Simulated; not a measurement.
A geometry optimisation was started from the structure below. BH3(HNMe2), start shape: square planar, trans H/H, H/N.

```xyz
14

B     -1.4702    -0.3428     0.0820
H     -1.4702    -1.5371     0.0820
H     -2.6625    -0.3428     0.0820
H     -1.4702     0.8500     0.0820
C      0.7258     0.5278     1.1110
N      0.1755    -0.3428     0.0820
C      0.7085    -0.0124    -1.2328
H      1.8199     0.5032     1.1191
H      0.3921     1.5462     0.9207
H      0.3492     0.2225     2.0846
H      0.4101    -1.3072     0.3028
H      1.8012    -0.0676    -1.2531
H      0.3952     0.9979    -1.4903
H      0.2957    -0.6948    -1.9718
```
Charge 0, spin multiplicity 1.

Problem. Does this structure survive relaxation with PBE/def2-TZVP, restricted, and what comes out?

Solution. After 15 energy evaluations the energy has fallen by 123.7 kcal/mol and the intended bonds are there, in a shape that is tetrahedral. The end point (Cs): minimum.

Final distances B1–H2 1.220 Å, B1–H3 1.220 Å, B1–H4 1.221 Å, B1–N6 1.636 Å; angles at B1 105, 106, 106, 113, 113, 113°.

Bonds are judged by distance (1.2 times the sum of covalent radii, 1.32 for bridging hydrogen, 1.5 where pieces are held stiffly; atoms across a flat four-ring of two O, N, S or halogen bridges, and doubly bridged s-block atoms, are not joined).
